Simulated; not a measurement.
Reactions of C₂H₃F₂NSi, SMILES `C=C=N[SiH](F)F`.

Gas-phase electronic energies from the program, PBE0-D4/def2-TZVP geometries. CCSD(T)/CBS adds triple-zeta CCSD(T) − MP2 to the extrapolated MP2 energy (def2 sets, frozen cores). This one scheme is used for every species. Functionals use def2-TZVPP. For Ge outer-core shells are correlated without core-valence functions, which leaves a few kJ/mol of doubt a bond. Scalar relativity is left out up to krypton. Each species was taken in one conformer, which may not be the lowest.

```csv
reaction,ωB97X-V (kcal/mol),CCSD(T)/CBS(def2) (kcal/mol)
`C=C=N[SiH](F)F` + `OC[SiH2]Cl` → `OC[SiH](F)F` + `C=C=N[SiH2]Cl`,2.0,2.2
`C=C=N[SiH](F)F` + GeH₄ → `F[SiH](F)[GeH3]` + `C=C=N`,17.7,17.9
`C=C=N[SiH](F)F` + `N[SiH](Cl)Cl` → `F[SiH](F)N[SiH](Cl)Cl` + `C=C=N`,-0.6,-0.9
`C=C=N[SiH](F)F` + `Cl[SiH2]Cl` → `F[SiH](F)Cl` + `C=C=N[SiH2]Cl`,-0.2,-0.3
`C=C=N[SiH](F)F` + `BC[SiH2]S` → `F[SiH](F)S` + `BC[SiH2]N=C=C`,1.5,1.9
`C=C=N[SiH](F)F` + NH₃ → `N[SiH](F)F` + `C=C=N`,0.0,0.4
`C=C=N[SiH](F)F` + `O[SiH](O)O` → `O[SiH](O)O[SiH](F)F` + `C=C=N`,-15.2,-15.5
`C=C=N[SiH](F)F` + `B[CH2][GeH3]` → `F[SiH](F)[CH2][GeH3]` + `BN=C=C`,-9.8,-9.8
`C=C=N[SiH](F)F` + `CO[SiH2]F` → `F[SiH2]O[SiH](F)F` + `C=C=NC`,-21.2,-22.9
`C=C=N[SiH](F)F` + HCl → `F[SiH](F)Cl` + `C=C=N`,-6.8,-6.4
```

Largest T1 diagnostic: 0.017, for `BN=C=C`.

Wall times of runs on species here: PBE0-D4/def2-TZVP vibrational analysis (20 runs), 1.5 s to 3.4 min each. They ran on 2 to 4 threads of various AMD EPYC, Arm Neoverse and Intel Xeon processors (where recorded), plus one NVIDIA H100 GPU for one of the runs. Some shared hosts and GPUs; development build.
